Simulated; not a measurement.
GeH$_{7}$NSSi, SMILES `N[SiH2][S][GeH3]`. Charge 0, multiplicity 1.

Z-matrix (Å, degrees):
```
Si
S 1 2.147
N 1 1.708 2 113.0
H 1 1.484 2 109.3 3 119.4
H 1 1.486 2 107.5 3 -120.8
Ge 2 2.222 1 97.0 3 165.2
H 3 1.008 1 120.3 2 -64.4
H 3 1.007 1 119.6 2 79.7
H 6 1.533 2 106.4 1 162.7
H 6 1.538 2 109.6 1 43.2
H 6 1.536 2 110.1 1 -77.4
```

Question: What are the harmonic wavenumbers in cm⁻¹ at PBE0-D4/def2-TZVP (finite differences of forces, unscaled)? (Estimate.)

Answer: The calculation gave: 26, 53, 96, 191, 218, 402, 428, 489, 536, 570, 587, 733, 829, 863, 870, 876, 892, 909, 945, 1583, 2147, 2156, 2176, 2213, 2231, 3602, 3696.

Question: Is this a minimum?

Answer: Yes, all 27 modes are real.

Question: Give the ideal-gas thermochemistry at 298.15 K and 1 bar (rigid rotor, harmonic oscillator; point group C1, symmetry number 1).

Answer: Zero-point energy 181.3 kJ/mol; H(298) − E = 205.5 kJ/mol; entropy 389.0 J/(mol·K), of which translation 171.7, rotation 117.2, vibration 100.2; G(298) − E = 89.5 kJ/mol. Modes under 100 cm⁻¹ are hindered rotations or soft bends, so the harmonic entropy is rough.

Question: And at 400, 500, 600, 800 and 1000 K?

Answer: 
```
T (K)  H − E (kJ/mol)  S (J/mol/K)  G − E (kJ/mol)
  400           219.3        428.6            47.9
  500           234.7        462.9             3.3
  600           251.6        493.6           -44.6
  800           288.6        546.7          -148.8
 1000           328.9        591.7          -262.7
```

Wall times of runs on this molecule (11 atoms): PBE0-D4/def2-TZVP relaxation, 3.9 min; PBE0-D4/def2-TZVP vibrational analysis, 6.4 min. They ran on 4 threads (processor not recorded). The program was a development build.
